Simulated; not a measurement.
All-electron atom: Sg+ in [Rn] 5f14 6d3 7s2.

Calculated with a radial shooting solver on a logarithmic mesh with Libxc functionals: non-relativistic Kohn-Sham, r2SCAN, spin-polarised, spherical densities, point nucleus; open shells are filled with parallel spins first (spin-orbit coupling, left out, can overturn this in heavy ions); meta-GGA in the generalised Kohn-Sham scheme; relativity is left out, which matters for an element this heavy.

Energy parts (eV):
total: -977703.69
kinetic: 977534.49
electron-nucleus: -2318361.67
Hartree: 378090.01
exchange-correlation: -14966.53

Orbitals (lengths in bohr, moments of r in powers of bohr; <r^-3> diverges for s and p1/2; r(90%) holds 90 % of the orbital's charge):
| orbital | occ. | eigenvalue (eV) | <r^-3> | <r^4> | r(90%) |
|---|---|---|---|---|---|
| 1s down | 1 | -134941.5 | - | 1.853e-07 | 0.0253 |
| 1s up | 1 | -134941.5 | - | 1.853e-07 | 0.0253 |
| 2s up | 1 | -24132.05 | - | 0.00002832 | 0.0908 |
| 2s down | 1 | -24131.90 | - | 0.00002832 | 0.0908 |
| 2p up | 3 | -23451.43 | 43780 | 0.00001742 | 0.0804 |
| 2p down | 3 | -23451.33 | 43780 | 0.00001742 | 0.0804 |
| 3s up | 1 | -6391.936 | - | 0.0008712 | 0.212 |
| 3s down | 1 | -6391.914 | - | 0.0008711 | 0.212 |
| 3p up | 3 | -6049.176 | 10230 | 0.0007453 | 0.205 |
| 3p down | 3 | -6049.155 | 10230 | 0.0007453 | 0.205 |
| 3d up | 5 | -5409.213 | 1887 | 0.0004621 | 0.183 |
| 3d down | 5 | -5409.142 | 1887 | 0.0004621 | 0.183 |
| 4s up | 1 | -1751.829 | - | 0.01510 | 0.431 |
| 4s down | 1 | -1751.796 | - | 0.01509 | 0.431 |
| 4p up | 3 | -1584.973 | 2841 | 0.01509 | 0.431 |
| 4p down | 3 | -1584.926 | 2841 | 0.01508 | 0.431 |
| 4d up | 5 | -1272.280 | 490.2 | 0.01460 | 0.430 |
| 4d down | 5 | -1272.198 | 490.2 | 0.01460 | 0.430 |
| 4f up | 7 | -834.3377 | 135.8 | 0.01237 | 0.414 |
| 4f down | 7 | -834.2545 | 135.8 | 0.01237 | 0.414 |
| 5s up | 1 | -411.2617 | - | 0.2310 | 0.849 |
| 5s down | 1 | -411.1019 | - | 0.2311 | 0.849 |
| 5p up | 3 | -340.2922 | 750.5 | 0.2657 | 0.880 |
| 5p down | 3 | -340.1423 | 749.8 | 0.2658 | 0.880 |
| 5d up | 5 | -212.7143 | 113.7 | 0.3755 | 0.962 |
| 5d down | 5 | -212.5620 | 113.6 | 0.3746 | 0.962 |
| 6s up | 1 | -68.4411 | - | 5.682 | 1.90 |
| 6s down | 1 | -66.7453 | - | 5.430 | 1.87 |
| 5f up | 7 | -55.3922 | 21.33 | 1.094 | 1.25 |
| 5f down | 7 | -55.0499 | 21.46 | 1.054 | 1.24 |
| 6p up | 3 | -47.3584 | 120.4 | 8.769 | 2.11 |
| 6p down | 3 | -45.2721 | 125.4 | 8.401 | 2.09 |
| 6d up | 3 | -16.1737 | 10.48 | 35.90 | 3.02 |
| 6d down | 0 | -13.6257 | 10.50 | 43.78 | 3.16 |
| 7s up | 1 | -11.3729 | - | 224.1 | 4.77 |
| 7s down | 1 | -10.5296 | - | 287.4 | 5.09 |

The highest occupied level is 7s down at -10.530 eV. The configuration is held as typed, so some empty levels lie below it. Virial ratio -V/T = 2.00017. The spin density at the nucleus is 0.732 e/bohr^3 (1s 0.028, 2s -0.175, 3s -0.205, 4s 0.147, 5s 0.724, 6s -4.962, 7s 5.174). For comparison, the ionisation energy in NIST's Atomic Spectra Database is 17.1 eV (semi-empirical). In exact Kohn-Sham theory the highest level is minus the ionisation energy, but local and semilocal functionals leave it too shallow, through self-interaction and a potential that decays too fast; potentials with the right tail come closer. The electron density at the nucleus is 8.637e+05 e/bohr^3.

Run time: the run behind this took 0.29 s of wall time on one thread (processor not recorded).
